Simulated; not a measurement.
Mulliken charges of C$_{3}$H$_{5}$BrO, SMILES `C[C@H]1O[C@@H]1Br` from r2SCAN/def2-TZVPP (PBE0-D4/def2-TZVP geometry).

| atom | x (Å) | y (Å) | z (Å) | charge (e) |
| --- | --- | --- | --- | --- |
| C1 | -0.714 | -0.119 | 1.113 | -0.117 |
| C2 | -0.023 | 0.480 | -0.067 | 0.107 |
| O3 | 1.415 | 0.448 | -0.061 | -0.311 |
| C4 | 0.753 | -0.312 | -1.007 | 0.147 |
| Br5 | 0.914 | 0.229 | -2.846 | -0.124 |
| H6 | -0.661 | 0.557 | 1.970 | 0.057 |
| H7 | -0.255 | -1.069 | 1.394 | 0.042 |
| H8 | -1.769 | -0.292 | 0.884 | 0.051 |
| H9 | -0.424 | 1.417 | -0.447 | 0.068 |
| H10 | 0.847 | -1.390 | -0.930 | 0.081 |

**Question.** By hand: the dipole of these point charges (1 e Å = 4.8032 D).

**Answer.** Σ q r = (-0.460, -0.193, 0.197) e Å, of length 0.536 e Å = 2.57 D.

**Question.** How does the dipole of the full density compare? (Estimate.)

**Answer.** The program gave: (-0.402, -0.171, 0.339) e Å, 2.66 D; the point charges give 0.97 times that, at 16° from its direction.

Point charges leave out the atoms' own dipoles, such as those of lone pairs, and Mulliken's split depends on the basis, so the close match here is no proof of good charges.

Wall-clock times of runs on this molecule (10 atoms): PBE0-D4/def2-TZVPP single point, 1.2 s; PBE0-D4/def2-TZVP relaxation, 11 s; PBE0-D4/def2-TZVP vibrational analysis, 62 s. They ran on 4 threads of AMD EPYC 9R45. The hosts were shared with other jobs. The program was a development build.
